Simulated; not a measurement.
**What each rung costs, and what it gives**

Saddle point of C2H6O2Si, singlet (CH₆Si ([CH3][SiH3]) + CO₂ → C₂H₆O₂Si (CC(=O)O[SiH3]); bonds formed: Si1–O6, C2–C7; bonds broken: Si1–C2), PBE0-D4/def2-TZVP structure:

```xyz
11
angstrom
Si -0.8682 -0.2796 -0.7909
C 0.7133 -0.5008 0.6234
H -1.3298 -1.6129 -0.2820
H -0.3253 -0.5524 -2.1377
H -2.1243 0.5041 -0.7004
O 0.0290 1.5163 -0.7852
C 0.3835 1.3513 0.3848
O 0.6173 1.9175 1.3845
H 0.8895 -1.3472 -0.0581
H 1.7299 -0.1406 0.8047
H 0.2852 -0.8553 1.5568
```

Barriers are electronic and count from the start structure reached by relaxing down the imaginary mode.

Basis: as named in each row; cores frozen in the correlated methods. B3LYP uses VWN-RPA correlation. Extrapolation: Hartree–Fock as exp(−7.88 √X), correlation as X^−2.97.

Times are rough, for one single point on 4 threads of a shared host (Arm Neoverse V1).

The estimate by CCSD(T) at an estimated basis limit (MP2 extrapolated from triple and quadruple zeta, plus CCSD(T) − MP2 in triple zeta) is 63.68 kcal/mol.

| method | basis | time (s) | barrier (kcal/mol) | method less estimate |
| --- | --- | --- | --- | --- |
| HF | STO-3G | under 1 | 103.09 | 39.41 |
| PBE-D4 | STO-3G | under 1 | 67.83 | 4.15 |
| SPW92 | def2-SVP | under 1 | 46.59 | -17.09 |
| B3LYP-D4 | 6-31G | under 1 | 69.26 | 5.58 |
| PBE-D4 | def2-SVP | under 1 | 57.54 | -6.14 |
| PBE0-D4 | def2-SVP | under 1 | 61.58 | -2.10 |
| SPW92 | def2-TZVPP | 1 | 45.62 | -18.06 |
| PBE-D4 | def2-TZVPP | 2 | 55.96 | -7.72 |
| BLYP-D4 | def2-TZVPP | 2 | 61.83 | -1.85 |
| B3LYP-D4 | def2-TZVPP | 3 | 64.17 | 0.49 |
| BHLYP-D4 | def2-TZVPP | 3 | 68.24 | 4.56 |
| PBE0-D4 | def2-TZVPP | 3 | 59.35 | -4.33 |
| CAM-B3LYP-D4 | def2-TZVPP | 4 | 64.86 | 1.18 |
| wB97M-V | def2-SVP | 4 | 62.76 | -0.92 |
| r2SCAN-D4 | def2-TZVPP | 5 | 58.97 | -4.71 |
| r2SCAN0-D4 | def2-TZVPP | 5 | 61.01 | -2.67 |
| CCSD(T) | def2-SVP | 6 | 73.33 | 9.65 |
| B2PLYP | def2-TZVPP | 6 | 66.03 | 2.35 |
| PBE-QIDH | def2-TZVPP | 6 | 62.33 | -1.35 |
| RPA on PBE | def2-TZVPP | 6 | 64.61 | 0.93 |
| wB97X-V | def2-TZVPP | 8 | 63.44 | -0.24 |
| B97M-V | def2-TZVPP | 10 | 63.76 | 0.08 |
| wB97M-V | def2-TZVPP | 10 | 61.37 | -2.31 |
| MP2 | def2-QZVPP | 25 | 63.02 | -0.66 |
| CCSD(T) | def2-TZVPP | 180 | 64.91 | 1.23 |

All methods are single points on the PBE0-D4 structures.

No T1 diagnostic of these runs exceeds 0.017.

Labels in which every atom is bracketed show which atoms are joined, not bond orders.
